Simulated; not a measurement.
Species: Fl. Configuration: [Rn] 5f14 6d9 7s2 7p3 (a chosen configuration; the ground configuration is not known).

Calculated with a radial shooting solver on a logarithmic mesh with Libxc functionals: non-relativistic Kohn-Sham, exchange-only r2SCAN, spin-polarised, spherical densities, point nucleus; open shells are filled with parallel spins first (spin-orbit coupling, left out, can overturn this in heavy ions); meta-GGA in the generalised Kohn-Sham scheme; relativity is left out, which matters for an element this heavy.

Energy parts (Ry):
part                    energy
total              -85378.2947
kinetic             85378.2948
electron-nucleus  -202226.2274
Hartree             32689.6345
exchange            -1219.9967

Orbitals (lengths in bohr, moments of r in powers of bohr; <r^-3> diverges for s and p1/2):
orbital,occ.,eigenvalue (Ry),<r^-3>
1s up,1,-11534.19,-
1s down,1,-11534.19,-
2s up,1,-2093.810,-
2s down,1,-2093.803,-
2p up,3,-2039.246,54900
2p down,3,-2039.240,54900
3s up,1,-569.4159,-
3s down,1,-569.4137,-
3p up,3,-541.5197,13010
3p down,3,-541.5170,13010
3d up,5,-489.4035,2417
3d down,5,-489.3986,2417
4s up,1,-163.5025,-
4s down,1,-163.4996,-
4p up,3,-149.6361,3736
4p down,3,-149.6321,3736
4d up,5,-123.5811,654.2
4d down,5,-123.5753,654.2
4f up,7,-86.93203,186.6
4f down,7,-86.92603,186.6
5s up,1,-41.72368,-
5s down,1,-41.71243,-
5p up,3,-35.53206,1058
5p down,3,-35.52068,1057
5d up,5,-24.24659,167.7
5d down,5,-24.23410,167.7
5f up,7,-9.69882,37.51
5f down,7,-9.68113,37.55
6s up,1,-7.56436,-
6s down,1,-7.49305,-
6p up,3,-5.43105,216.3
6p down,3,-5.35635,217.1
6d up,5,-1.97653,24.77
6d down,4,-1.88700,25.15
7s up,1,-0.77281,-
7s down,1,-0.55352,-
7p up,3,-0.35863,19.17
7p down,0,-0.12447,20.51

The highest occupied level is 7p up at -4.879 eV. The density falls to 0.001 e/bohr^3 at r = 5.18 bohr. Summed over all electrons, <r^2> = 107.7 bohr^2, which gives a Langevin (diamagnetic) susceptibility term of -85.3 x 10^-6 cm^3/mol.

The calculation behind this needed 0.27 s (wall time) on one thread (processor not recorded).
